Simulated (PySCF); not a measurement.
dimethyl carbonate (C₃H₆O₃), SMILES COC(=O)OC. Atoms are numbered in the order given.

```xyz
12

C      2.3146     0.0000     0.0182
O      1.0776     0.0000     0.7051
C      0.0000     0.0000    -0.0709
O      0.0000     0.0000    -1.2732
O     -1.0776     0.0000     0.7051
C     -2.3146     0.0000     0.0182
H      2.4129     0.8924    -0.6176
H      3.0925     0.0000     0.7905
H      2.4129    -0.8924    -0.6176
H     -3.0925     0.0000     0.7905
H     -2.4129    -0.8924    -0.6176
H     -2.4129     0.8924    -0.6176
```
Charge 0, spin multiplicity 1.

Coordinates come from a PBE0-D3(BJ)/def2-SVP optimisation.

Level of theory: PySCF with PBE/def2-TZVP.

ESP charges are fitted to the potential on shells at 1.4 to 2.0 van der Waals radii. Atomic charges (e):

```csv
atom,Mulliken,meta-Löwdin,IAO,Löwdin,ESP fit
C1,___,-0.14,-0.23,-0.33,-0.16
O2,___,-0.30,-0.31,0.28,-0.39
C3,0.34,0.60,0.62,-0.70,1.02
O4,___,-0.48,-0.50,0.11,-0.60
O5,___,-0.30,-0.31,0.28,-0.39
C6,___,-0.14,-0.23,-0.33,-0.16
H7,0.13,0.12,0.15,0.12,0.10
H8,0.14,0.13,0.17,0.12,0.14
H9,0.13,0.12,0.15,0.12,0.10
H10,0.14,0.13,0.17,0.12,0.14
H11,0.13,0.12,0.15,0.12,0.10
H12,0.13,0.12,0.15,0.12,0.10
```

**Question.** What belongs in the gaps? (Estimate from the structure and the level; the computed values follow.)

**Answer.** 
- C1, Mulliken: -0.22
- O2, Mulliken: -0.19
- O4, Mulliken: -0.32
- O5, Mulliken: -0.19
- C6, Mulliken: -0.22

Computed Mayer and Wiberg (Löwdin basis) orders of the bonds:
| bond | Mayer | Wiberg |
|---|---|---|
| C1–O2 | 0.93 | 1.43 |
| O2–C3 | 1.23 | 1.70 |
| C3–O4 | 1.97 | 2.63 |
| C3–O5 | 1.23 | 1.70 |
| O5–C6 | 0.93 | 1.43 |
| C1–H7 | 0.97 | 0.93 |
| C1–H8 | 0.96 | 0.93 |
| C1–H9 | 0.97 | 0.93 |
| C6–H10 | 0.96 | 0.93 |
| C6–H11 | 0.97 | 0.93 |
| C6–H12 | 0.97 | 0.93 |
